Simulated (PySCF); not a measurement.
Match the calculated data to a structure.

All candidates are C5H8O2S.

- Dipole: 5.08 D [PBE0/pcSseg-1]
- Rotational structure: rotational constants A, B, C: 4.128, 0.839, 0.832 GHz [GFN2-xTB]
- NMR, other nuclei: isotropic shieldings of nuclei other than C and H, by class: 131 (2 O), 216 (1 S) ppm [GIAO PBE0/pcSseg-1]
- 13C NMR: chemical shifts (computed TMS as zero) by class: 150.2 (1 C), 141.0 (1 C), 140.7 (1 C), 137.0 (1 C), 49.8 (1 C) ppm [GIAO PBE0/pcSseg-1]
- 1H NMR: chemical shifts (computed TMS as zero) by class: 7.28 (1 H), 6.73 (1 H), 6.27 (1 H), 6.11 (1 H), 6.03 (1 H), 2.58 (3 H) ppm [GIAO PBE0/pcSseg-1]

Electronic properties: PySCF, gas phase, density fitting. Levels stand in brackets. One conformer (not necessarily the lowest) at the GFN2-xTB geometry, without solvent, vibrations or thermal averaging. NMR values are class means; diastereotopic atoms form classes of their own.

Question: Which candidate is it?
A. `C=C1C[C@@H]1S(C)(=O)=O`
B. `C=C/C=C/S(C)(=O)=O`
C. `C=C=CCS(C)(=O)=O`
D. `COC1=CCC[S@@]1=O`

Answer: B. It is `C=C/C=C/S(C)(=O)=O`. Numbering: `[CH2:1]=[CH:2]/[CH:3]=[CH:4]/[S:5]([CH3:6])(=[O:7])=[O:8]`. 5 carbons fall into 5 classes; from least to most shielded: alkene CH carbon [C3] (150.2 ppm), alkene CH carbon [C4] (141.0 ppm), alkene CH carbon [C2] (140.7 ppm), terminal =CH2 carbon [C1] (137.0 ppm), S-methyl carbon [C6] (49.8 ppm). Hydrogen classes from least to most shielded: 1 H on an alkene CH carbon, C3 (7.28 ppm), 1 H on an alkene CH carbon, C2 (6.73 ppm), 1 H on an alkene CH carbon, C4 (6.27 ppm), 1 H on a terminal =CH2 carbon, C1 (6.11 ppm), 1 H on a terminal =CH2 carbon, C1 (6.03 ppm), 3 H on an S-methyl carbon, C6 (2.58 ppm, a mean of values up to 0.7 ppm apart in this geometry). The other shieldings belong to: 131 ppm, sulfonyl oxygen [O7/O8]; 216 ppm, sulfonyl sulfur [S5]. The optimised geometry has point group C1 and is an asymmetric top.

The others, at the same levels:
- `COC1=CCC[S@@]1=O` fails: its computed 13C shifts are 171.8 (1 C), 107.5 (1 C), 64.6 (1 C), 60.4 (1 C), 28.7 (1 C) ppm, 1H shifts are 5.34 (1 H), 4.25 (3 H), 3.84 (1 H), 2.95 (1 H), 2.82 (1 H), 2.59 (1 H) ppm and rotational constant A is 2.706 GHz (against 4.128 GHz).
- `C=C=CCS(C)(=O)=O` fails: its computed 13C shifts are 223.2 (1 C), 89.1 (1 C), 79.7 (1 C), 63.5 (1 C), 42.7 (1 C) ppm, 1H shifts are 5.72 (1 H), 5.12 (2 H), 3.39 (2 H), 2.57 (3 H) ppm and rotational constant A is 3.667 GHz (against 4.128 GHz).
- `C=C1C[C@@H]1S(C)(=O)=O` fails: its computed 13C shifts are 134.5 (1 C), 113.4 (1 C), 46.3 (1 C), 43.0 (1 C), 11.5 (1 C) ppm, 1H shifts are 5.96 (1 H), 5.94 (1 H), 2.96 (1 H), 2.66 (3 H), 2.23 (1 H), 1.70 (1 H) ppm and rotational constant A is 3.033 GHz (against 4.128 GHz).

Each candidate is one conformer, not necessarily the lowest. The conformers computed, where there is a choice (atom-mapped SMILES and torsion angles):
- `[CH2:1]=[CH:2]/[CH:3]=[CH:4]/[S:5]([CH3:6])(=[O:7])=[O:8]`: C1–C2–C3–C4 -179°, C3–C4–S5–C6 109°
- `[CH3:1][O:2][C:3]1=[CH:4][CH2:5][CH2:6][S@@:7]1=[O:8]`: C1–O2–C3–C4 172°
- `[CH2:1]=[C:2]=[CH:3][CH2:4][S:5]([CH3:6])(=[O:7])=[O:8]`: C2–C3–C4–S5 111°, C3–C4–S5–C6 -62°
- `[CH2:1]=[C:2]1[CH2:3][C@@H:4]1[S:5]([CH3:6])(=[O:7])=[O:8]`: C3–C4–S5–C6 -124°

Cost: 5 timed runs behind this (inputs of 16 atoms) needed 14 to 34 s of wall time each (median 23 s), on one thread of Arm Neoverse V2 (where recorded). Some hosts were shared, so the times are rough.
